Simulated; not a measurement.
Reactions of `[CH3][Al]([OH])[CH2]Cl`.

Computed with an electronic-structure code on PBE0-D4/def2-TZVP structures; ΔE is electronic, products minus reactants. CCSD(T)/CBS is the MP2 limit (def2-TZVPP, def2-QZVPP) plus CCSD(T) − MP2 in def2-TZVPP, frozen cores. This one scheme is used for every species, atoms too. Functionals use def2-TZVPP. No spin–orbit coupling; open shells (•) take unrestricted orbitals. Spin–orbit coupling would lower the free atoms: a little for Al, C, Cl, O. One conformer a species, not always the lowest. Close contacts that the SMILES don't draw, and that count in the energies: Cl···Al 2.60 Å in `[CH3][Al]([OH])[CH2]Cl`; Cl···Al 2.50 Å in `[CH3][Al]([CH3])[CH2]Cl`; Cl···Al 2.50 Å in `[CH3][Al]([AlH2])[CH2]Cl`.

| reaction | r2SCAN-D4 (kJ/mol) | ωB97M-V (kJ/mol) | PBE-D4 (kJ/mol) |
| --- | --- | --- | --- |
| `[CH3][Al]([OH])[CH2]Cl` + CH₄ → `[CH3][Al]([CH3])[CH2]Cl` + H₂O | 144 | 140 | 134 |
| `[CH3][Al]([OH])[CH2]Cl` + H₂ → `[CH3][Al]([CH3])[OH]` + HCl | -82 | -86 | -80 |
| `[CH3][Al]([OH])[CH2]Cl` + BH₃ → `BCCl` + `[CH3][AlH][OH]` | -5 | -6 | -10 |
| `[CH3][Al]([OH])[CH2]Cl` → `[AlH2][O]CCCl` | 137 | 131 | 131 |
| `[CH3][Al]([OH])[CH2]Cl` → `C[CH2][Al]([OH])[Cl]` | -177 | -177 | -170 |
| `[CH3][Al]([OH])[CH2]Cl` → `[CH2][Al]([CH3])[OH]`• + Cl• | 335 | 350 | 359 |
| `[CH3][Al]([OH])[CH2]Cl` + `[AlH3]` → `[CH3][Al]([AlH2])[CH2]Cl` + H₂O | 134 | 143 | 112 |
| `[CH3][Al]([OH])[CH2]Cl` + H–F → `[CH3][Al]([OH])[F]` + `CCl` | -192 | -191 | -182 |
| `[CH3][Al]([OH])[CH2]Cl` → Al• + 2 C• + Cl• + 6 H• + O• | 4008 | 4003 | 4046 |
| `[CH3][Al]([OH])[CH2]Cl` + H–F → `FCCl` + `[CH3][AlH][OH]` | 80 | 80 | 78 |

(1) Give the CCSD(T)/CBS values in the same order. (An estimate is asked.)

Largest T1 diagnostic: 0.018, for Al•.

Results:

(1) The calculation gave: 139, -86, -3, 131, -180, 346, 128, -191, 3998, 92 kJ/mol.

Wall times of runs on species here (2 to 13 atoms): PBE-D4/def2-TZVPP single point (19 runs), 0.1 to 5.5 s each; r2SCAN-D4/def2-TZVPP single point (19 runs), 0.2 to 11 s each; CCSD(T)/def2-QZVPP single point (9 runs), 0.15 to 28 s each; wB97M-V/def2-TZVPP single point (19 runs), 0.15 to 26 s each; PBE0-D4/def2-TZVP relaxation (18 runs), 0.15 s to 3.5 min each; MP2/def2-QZVPP single point (10 runs), 8.5 to 47 s each. They ran on 2 to 4 threads of various Arm Neoverse and Intel Xeon processors (where recorded). Some hosts were shared, and the program was a development build.
